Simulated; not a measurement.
# Molecular dynamics of C₃H₈BNSi

Input:

```yaml
crystal:
  periodic: [false, false, false]
  atoms:
    - { symbol: B, position_ang: [0.013431, -2.361681, 0.122802] }
    - { symbol: C, position_ang: [0.945699, -1.227977, 0.617326] }
    - { symbol: Si, position_ang: [1.095435, 0.083848, -0.746884] }
    - { symbol: "N", position_ang: [-0.533057, 0.788497, -1.107158] }
    - { symbol: C, position_ang: [-1.076866, 1.627845, -0.348519] }
    - { symbol: C, position_ang: [-1.768292, 2.514676, 0.353754] }
    - { symbol: H, position_ang: [-1.140168, -2.33177, 0.339674] }
    - { symbol: H, position_ang: [0.442702, -3.242771, -0.524591] }
    - { symbol: H, position_ang: [0.578431, -0.717774, 1.51883] }
    - { symbol: H, position_ang: [1.975534, -1.571611, 0.797646] }
    - { symbol: H, position_ang: [1.563076, -0.499375, -1.98191] }
    - { symbol: H, position_ang: [2.008263, 1.127235, -0.322788] }
    - { symbol: H, position_ang: [-1.655678, 3.587254, 0.174643] }
    - { symbol: H, position_ang: [-2.461508, 2.194304, 1.136074] }
basis:
  gaussian: { orbitals: STO-3G }
hamiltonian:
  xc: b3lyp
md:
  timestep: 1.0
  n_steps: 231
  ensemble: nvt_nose_hoover
  temperature: 200.0
  initial_velocities: maxwell_boltzmann
  seed: 89924
  nose_hoover: { tau: 300.0, chain_length: 5 }
  temperature_schedule:
    - { n_steps: 57, end_temperature: 200.0 }
    - { n_steps: 173, end_temperature: 50.0 }
scf:
  lower_state_search: "off"
```

Command:

```bash
$ dft run input.yaml --threads 1 --pin off --max-ram 2048MiB --backend cpu --events-out ev --progress --plain --runs-dir out
```

It starts from a relaxed structure.

Output, in part (one step line in 8, the closing report, with atoms numbered from 0):

```
md step     0: t =     0.00 fs  T =   200.0 K (target 200.0 K)  F+E_penalty+E_count = -13126.14362958 eV  E_kin = 0.310224 eV  conserved = -13125.83340559 eV  (14 SCF iters)
md step     8: t =     8.00 fs  T =    86.7 K (target 200.0 K)  F+E_penalty+E_count = -13125.95750900 eV  E_kin = 0.134522 eV  conserved = -13125.82302973 eV  (21 SCF iters)
md step    16: t =    16.00 fs  T =    90.2 K (target 200.0 K)  F+E_penalty+E_count = -13125.96384614 eV  E_kin = 0.139890 eV  conserved = -13125.82415135 eV  (21 SCF iters)
md step    24: t =    24.00 fs  T =   109.0 K (target 200.0 K)  F+E_penalty+E_count = -13125.99702379 eV  E_kin = 0.169086 eV  conserved = -13125.82835281 eV  (20 SCF iters)
md step    32: t =    32.00 fs  T =   104.9 K (target 200.0 K)  F+E_penalty+E_count = -13125.98849414 eV  E_kin = 0.162728 eV  conserved = -13125.82651849 eV  (21 SCF iters)
md step    40: t =    40.00 fs  T =    74.8 K (target 200.0 K)  F+E_penalty+E_count = -13125.93975769 eV  E_kin = 0.116030 eV  conserved = -13125.82489674 eV  (21 SCF iters)
md step    48: t =    48.00 fs  T =   101.6 K (target 200.0 K)  F+E_penalty+E_count = -13125.98096189 eV  E_kin = 0.157527 eV  conserved = -13125.82517769 eV  (20 SCF iters)
md step    56: t =    56.00 fs  T =   121.3 K (target 200.0 K)  F+E_penalty+E_count = -13126.01123731 eV  E_kin = 0.188108 eV  conserved = -13125.82565425 eV  (21 SCF iters)
md step    64: t =    64.00 fs  T =   127.4 K (target 194.4 K)  F+E_penalty+E_count = -13126.02114504 eV  E_kin = 0.197636 eV  conserved = -13125.82701356 eV  (21 SCF iters)
md step    72: t =    72.00 fs  T =    85.9 K (target 187.4 K)  F+E_penalty+E_count = -13125.95188193 eV  E_kin = 0.133185 eV  conserved = -13125.82319994 eV  (20 SCF iters)
md step    80: t =    80.00 fs  T =   104.6 K (target 180.5 K)  F+E_penalty+E_count = -13125.98189803 eV  E_kin = 0.162308 eV  conserved = -13125.82513662 eV  (19 SCF iters)
md step    88: t =    88.00 fs  T =   107.7 K (target 173.6 K)  F+E_penalty+E_count = -13125.98863924 eV  E_kin = 0.167073 eV  conserved = -13125.82807904 eV  (20 SCF iters)
md step    96: t =    96.00 fs  T =    80.4 K (target 166.6 K)  F+E_penalty+E_count = -13125.94095883 eV  E_kin = 0.124645 eV  conserved = -13125.82403805 eV  (21 SCF iters)
md step   104: t =   104.00 fs  T =    83.5 K (target 159.7 K)  F+E_penalty+E_count = -13125.94586751 eV  E_kin = 0.129535 eV  conserved = -13125.82515146 eV  (21 SCF iters)
md step   112: t =   112.00 fs  T =   111.0 K (target 152.7 K)  F+E_penalty+E_count = -13125.98869178 eV  E_kin = 0.172236 eV  conserved = -13125.82669981 eV  (19 SCF iters)
md step   120: t =   120.00 fs  T =   130.7 K (target 145.8 K)  F+E_penalty+E_count = -13126.01847741 eV  E_kin = 0.202682 eV  conserved = -13125.82762579 eV  (20 SCF iters)
md step   128: t =   128.00 fs  T =   107.6 K (target 138.9 K)  F+E_penalty+E_count = -13125.97745369 eV  E_kin = 0.166832 eV  conserved = -13125.82428230 eV  (21 SCF iters)
md step   136: t =   136.00 fs  T =    85.5 K (target 131.9 K)  F+E_penalty+E_count = -13125.93951529 eV  E_kin = 0.132547 eV  conserved = -13125.82235322 eV  (19 SCF iters)
md step   144: t =   144.00 fs  T =   138.5 K (target 125.0 K)  F+E_penalty+E_count = -13126.02664867 eV  E_kin = 0.214862 eV  conserved = -13125.82905807 eV  (20 SCF iters)
md step   152: t =   152.00 fs  T =    90.1 K (target 118.1 K)  F+E_penalty+E_count = -13125.94515465 eV  E_kin = 0.139700 eV  conserved = -13125.82450137 eV  (21 SCF iters)
md step   160: t =   160.00 fs  T =    79.4 K (target 111.1 K)  F+E_penalty+E_count = -13125.92467781 eV  E_kin = 0.123123 eV  conserved = -13125.82227578 eV  (20 SCF iters)
md step   168: t =   168.00 fs  T =   101.2 K (target 104.2 K)  F+E_penalty+E_count = -13125.96102061 eV  E_kin = 0.157033 eV  conserved = -13125.82619259 eV  (21 SCF iters)
md step   176: t =   176.00 fs  T =   124.8 K (target 97.3 K)  F+E_penalty+E_count = -13125.99567850 eV  E_kin = 0.193600 eV  conserved = -13125.82633033 eV  (21 SCF iters)
md step   184: t =   184.00 fs  T =   114.7 K (target 90.3 K)  F+E_penalty+E_count = -13125.97567102 eV  E_kin = 0.177904 eV  conserved = -13125.82412545 eV  (21 SCF iters)
md step   192: t =   192.00 fs  T =   107.4 K (target 83.4 K)  F+E_penalty+E_count = -13125.96119086 eV  E_kin = 0.166633 eV  conserved = -13125.82305900 eV  (20 SCF iters)
md step   200: t =   200.00 fs  T =   166.2 K (target 76.4 K)  F+E_penalty+E_count = -13126.05613071 eV  E_kin = 0.257871 eV  conserved = -13125.82875303 eV  (20 SCF iters)
md step   208: t =   208.00 fs  T =   112.3 K (target 69.5 K)  F+E_penalty+E_count = -13125.96814706 eV  E_kin = 0.174230 eV  conserved = -13125.82615599 eV  (21 SCF iters)
md step   216: t =   216.00 fs  T =    86.9 K (target 62.6 K)  F+E_penalty+E_count = -13125.92596521 eV  E_kin = 0.134849 eV  conserved = -13125.82463665 eV  (21 SCF iters)
md step   224: t =   224.00 fs  T =    83.9 K (target 55.6 K)  F+E_penalty+E_count = -13125.91795928 eV  E_kin = 0.130171 eV  conserved = -13125.82252498 eV  (21 SCF iters)
md step   231: t =   231.00 fs  T =   129.4 K (target 50.0 K)  F+E_penalty+E_count = -13125.99064867 eV  E_kin = 0.200747 eV  conserved = -13125.82555394 eV  (21 SCF iters)
Total energy: -13125.99087547 eV, -482.3712675573 hartree
Atom 0 at     0.152100    -2.435457     0.284552 Å, force    -1.174504    -0.542719    -0.091827 eV/Å
Atom 1 at     0.800390    -1.100972     0.705973 Å, force    -1.060493     0.956061    -0.687979 eV/Å
Atom 2 at     1.033317    -0.038874    -0.886774 Å, force     0.504753     0.708886     0.572691 eV/Å
Atom 3 at    -0.298502     1.170543    -1.196964 Å, force     0.566217    -0.268528    -0.175140 eV/Å
Atom 4 at    -1.027682     1.700081    -0.332186 Å, force    -0.312556    -0.117802     0.393607 eV/Å
Atom 5 at    -1.867843     2.316958     0.495976 Å, force     0.741049    -0.158533    -0.516617 eV/Å
Atom 6 at    -0.994714    -2.481487    -0.142745 Å, force     1.315672     0.155279     0.489353 eV/Å
Atom 7 at     0.750424    -3.448454     0.380011 Å, force    -0.067870     0.123629    -0.233193 eV/Å
Atom 8 at     0.143604    -0.511943     1.376184 Å, force    -0.001194    -0.071325    -0.278099 eV/Å
Atom 9 at     1.757438    -1.168205     1.184664 Å, force     0.977967    -0.298175     0.466887 eV/Å
Atom 10 at     1.075474    -0.879978    -2.049179 Å, force    -0.005485    -0.090944    -0.264276 eV/Å
Atom 11 at     2.301318     0.750596    -0.803256 Å, force    -0.959729    -0.569231    -0.043526 eV/Å
Atom 12 at    -1.541323     3.227566     0.986806 Å, force    -0.072934     0.336947     0.222694 eV/Å
Atom 13 at    -2.865664     1.940882     0.670424 Å, force    -0.450894    -0.163543     0.145425 eV/Å
Dipole moment:     0.298167    -0.062378     0.161699 e Å
```

The run went to its last step. The conserved energy stayed within 0.94 meV per atom of its start (net change 0.56 meV per atom), so the integration is sound. The schedule's set-point averaged 99 K over the second half and the system 110 K. A run of 0.23 ps of so small a system gives no equilibrium averages. Limits of this set-up: minimal basis.

The same pairs are bonded in the first frame and the last. Pairs count as bonded within 1.25 times the sum of covalent radii (0.12 Å more for H–H).

Last frame:

```xyz
14
Properties=species:S:1:pos:R:3
B 0.152 -2.436 0.285
C 0.800 -1.101 0.706
Si 1.033 -0.039 -0.887
N -0.298 1.171 -1.197
C -1.028 1.700 -0.332
C -1.868 2.317 0.496
H -0.995 -2.482 -0.143
H 0.750 -3.449 0.380
H 0.144 -0.512 1.376
H 1.757 -1.168 1.185
H 1.075 -0.880 -2.049
H 2.301 0.751 -0.803
H -1.541 3.228 0.987
H -2.866 1.941 0.670
```

Time of the run: 8.4 min on 1 thread of Arm Neoverse V2, with other jobs on the host, peak memory 0.094 GiB.
